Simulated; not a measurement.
The numbers below are computed, except where a source is named.
Species: Ds I. Configuration: [Hg] 5f14 6p4 6d9 7s1 6f2 (a chosen configuration; the ground configuration is not known). Level of theory: Dirac Kohn-Sham, PBE, spin-unpolarised, spherical densities, finite nucleus; open shells fill j = l - 1/2 first; Fermi nuclear charge, rms radius 6.05 fm (estimated from 0.836 A^(1/3) + 0.57 fm) (a radial shooting solver on a logarithmic mesh with Libxc functionals).

Normalised radial functions P(r) = r R(r) (large component), r in bohr:

r	6d3/2	7p3/2
0.0007831	0.0001	0.0006
0.001114	0.0001	0.0012
0.001596	0.0002	0.0022
0.002269	0.0005	0.0040
0.003253	0.0010	0.0073
0.004625	0.0022	0.0128
0.00663	0.0049	0.0220
0.009427	0.0106	0.0354
0.01351	0.0232	0.0530
0.01921	0.0477	0.0693
0.02732	0.0912	0.0724
0.03916	0.1561	0.0429
0.05568	0.2148	-0.0251
0.0798	0.1980	-0.0933
0.1135	0.0282	-0.0684
0.1626	-0.2330	0.0707
0.2313	-0.2650	0.1290
0.3315	0.1195	-0.0550
0.4713	0.4439	-0.1907
0.6756	0.1140	0.0438
0.9606	-0.5675	0.3004
1.377	-0.8933	0.1208
1.958	-0.6941	-0.3392
2.806	-0.3198	-0.6191
3.99	-0.0867	-0.5120
5.719	-0.0110	-0.2317
8.132	-0.0006	-0.0570
11.66	0.0000	-0.0056
16.57	0.0000	-0.0002
23.75	0.0000	0.0000
33.78	0.0000	0.0000

6d3/2: eigenvalue -23.200 eV, 3 radial nodes at r = 0.118, 0.303, 0.718 bohr, <r> = 1.65 bohr, 90 % of the charge inside 2.45 bohr. 7p3/2 (empty): eigenvalue -8.152 eV, 5 radial nodes at r = 0.0497, 0.138, 0.306, 0.646, 1.52 bohr, <r> = 3.46 bohr, 90 % of the charge inside 5.04 bohr.

Run time: the calculation behind this took 0.31 s of wall time on one thread (processor not recorded).
